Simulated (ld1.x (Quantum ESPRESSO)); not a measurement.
# Scattering properties, PAW potential for Yb (Z = 70)

| Quantity | Value |
| --- | --- |
| Element | Yb |
| Generator | ld1.x (Quantum ESPRESSO) 7.5 |
| Type | PAW |
| Functional | PW91 |
| Relativity | scalar-relativistic |
| Frozen core | [Kr] 4d10 4f13 |
| Valence charge | 11 |
| Reference configuration | 5s2 5p6 5d1 6s1 6p0 (charge +1) |
| Partial waves | 5s (bound): rcut 1.55, rcutus 1.75 bohr; 6s (bound): rcut 1.55, rcutus 1.75 bohr; 5p (bound): rcut 2.00, rcutus 2.55 bohr; 6p (bound, empty): rcut 2.00, rcutus 2.55 bohr; 5d (bound): rcut 3.00, rcutus 3.60 bohr; 5d channel at 1.5 Ry: rcut 3.00, rcutus 3.60 bohr |
| Local potential | all-electron potential smoothed inside 2.70 bohr (lloc = -1) |
| Core correction | Bessel-smoothed model core inside 1.05 bohr |
| Augmentation charge | PSQ, inside the norm-conserving radii |

The phase is arctan(r·u′/u) with u = r·R(r), unwrapped; energies in Ry, scanned from -7 to 5 Ry. A pole is an energy at which the radial function vanishes at the test radius. The pseudo phase is shifted by a multiple of π to meet the all-electron one at the reference energy, and phase errors are pseudo minus all-electron; the curves can meet again beyond the range given. Levels narrower than the energy grid can be missing from the lists of poles.

| channel | radius (bohr) | reference energy (Ry) | poles, all-electron | poles, pseudo | unbroken range about the reference energy with phases within 0.05 rad | phase error 1 Ry above the reference energy (rad) |
| --- | --- | --- | --- | --- | --- | --- |
| s | 3.89 | -0.74 | -0.14, 3.67 | -0.14, 3.62 | the whole range | -0.000 |
| p | 3.89 | -0.44 | -2.76, 0.66, 4.75 | -2.76, 0.64, 3.90 | below 1.7 | -0.003 |
| d | 3.89 | -0.59 | -0.41, 2.19 | -0.41, 2.18 | below 3.4 | -0.020 |

Phases in the d channel:

```csv
E (Ry),all-electron,pseudo
-7.00,1.470,1.470
-6.48,1.466,1.466
-5.96,1.461,1.461
-5.44,1.456,1.455
-4.92,1.449,1.449
-4.40,1.441,1.441
-3.88,1.432,1.431
-3.36,1.419,1.419
-2.84,1.403,1.403
-2.32,1.381,1.380
-1.80,1.344,1.343
-1.28,1.267,1.265
-0.76,0.704,0.699
-0.24,-1.712,-1.715
0.28,-2.047,-2.059
0.80,-3.719,-3.744
1.32,-4.500,-4.501
1.84,-4.655,-4.656
2.36,-4.735,-4.738
2.88,-4.804,-4.816
3.40,-4.909,-4.954
3.92,-5.277,-5.772
4.44,-7.286,-7.513
4.96,-7.670,-7.715
```

Run time: the calculation behind this took 1.8 s (wall time) on one thread (processor not recorded).
